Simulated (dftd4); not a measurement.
Here is a job for dftd4.
```
$ dftd4 mol.xyz --func b3lyp --charge -1 --json dftd4.json --noedisp --property

# file mol.xyz
16

C     -0.08740000     1.16880000     0.76160000
C      0.00820000    -0.09490000    -0.08360000
C     -0.10500000    -1.32450000     0.81330000
C     -1.10940000    -0.10710000    -1.12230000
As     1.77300000    -0.19690000    -1.06620000
H     -1.03760000     1.20090000     1.29690000
H     -0.02260000     2.05890000     0.13380000
H      0.71770000     1.20280000     1.49660000
H     -0.02570000    -2.24060000     0.22260000
H     -1.05540000    -1.33510000     1.34390000
H      0.69840000    -1.32720000     1.55240000
H     -1.06060000    -1.01630000    -1.72710000
H     -1.01950000     0.75420000    -1.78950000
H     -2.08880000    -0.06700000    -0.64170000
H      1.81890000     1.27520000    -1.36110000
H      2.59580000     0.04890000     0.17040000
```

Task: Predict the dispersion energy from dftd4 with D4 for b3lyp.

Result: -16.49 kcal/mol

Task: What is the computed partial charges in atom order (D4 for b3lyp)?

Result: C1 -0.29, C2 -0.07, C3 -0.29, C4 -0.29, As5 -0.20, H6 0.02, H7 0.02, H8 0.02, H9 0.02, H10 0.02, H11 0.02, H12 0.02, H13 0.02, H14 0.02, H15 -0.03, H16 -0.03
